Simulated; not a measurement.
Results of a calculation; reference values are marked as such.
Task: Coulomb parameter of the 3d shell of the copper ion Cu3+ in the model configuration [Ar] 3d7 4p1, as a second difference U = [E(n + 0.5) + E(n - 0.5) - 2 E(n)] / (0.5)^2 with all orbitals relaxed. "Bare": the charge of the atom changes with n. "Screened": the 4p shell takes up the change at fixed total charge, which measures U(3d,3d) + U(4p,4p) - 2 U(3d,4p). Code: a radial shooting solver on a logarithmic mesh with Libxc functionals. Model: scalar-relativistic Kohn-Sham, LDA (Slater exchange, Perdew-Wang correlation), spin-unpolarised, spherical densities, point nucleus. Estimate both.

Result: U(bare) = 21.777 eV, U(screened by 4p) = 6.873 eV, against the Slater integral F0(3d,3d) = 30.808 eV with frozen orbitals.

Cost: 5 timed runs behind this needed 0.06 s of wall time each, on one thread (processor not recorded).
